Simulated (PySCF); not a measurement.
## Structure from 2D NMR

Compound of formula C5H14OSi3. Correlations simulated from computed shifts and the bond graph:

HSQC (one-bond C–H):
```
  δH     δC
1.96  106.8
0.15    3.1
```

COSY cross peaks (H two or three bonds apart, from the bond graph; peaks can be absent where the dihedral angle is near 90°):
```
  δH    δH
5.64  4.28
```

HMBC (two and three bonds, from the bond graph):
```
  δH           δC
5.64         84.6
4.28  106.8, 84.6
1.96         84.6
0.15          3.1
```

Carbons without hydrogens: δ 84.6.

Computed data (PySCF 2.14): GIAO PBE0/pcSseg-1 shieldings, structure optimised with GFN2-xTB. Averaged over atoms made equivalent by symmetry, fast rotation or ring inversion, no relativistic terms, single conformer, in vacuum.

Referencing at the same level of theory: $^{1}$H (σref 31.72) and $^{13}$C (σref 186.93) vs TMS.

Exchangeable hydrogens are left out of these lists.

Assemble the structure.

Answers

`InChI=1S/C5H14OSi3/c1-5-7-8-6-9(2,3)4/h1H,7-8H2,2-4H3`.

Atoms are numbered as in `[CH:1]#[C:2][SiH2:3][SiH2:4][O:5][Si:6]([CH3:7])([CH3:8])[CH3:9]`. Hydrogens are named by the atom that carries them.

1. δC 106.8 is C1, a terminal alkyne carbon (δH 1.96).
2. δC 84.6 is C2, an alkyne carbon.
3. δC 3.1 is C7/C8/C9, a methyl carbon bonded to Si (δH 0.15).
4. HMBC from δH 5.64 reaches the proton-free carbon C2.
5. HMBC from δH 4.28 reaches the proton-free carbon C2.
6. HMBC from δH 1.96 reaches the proton-free carbon C2.
7. COSY links 5.64–4.28.

The data come from this structure; uniqueness wasn't tested.

Shifts are as computed. Against solution values, carbons near 30 ppm lie about +3 ppm off and those near 130 ppm about +5 ppm. Of 1309 compounds with measured shifts, 239 miss one by over three times the rms of a fit or turn the order of signals round; such compounds aren't used in these exercises.

The PBE0/pcSseg-1 NMR shielding run behind this (23 atoms in its input) took 2.3 min on one thread of Arm Neoverse N1, with a peak memory of 1.1 GiB. The host was shared, so the time is rough.
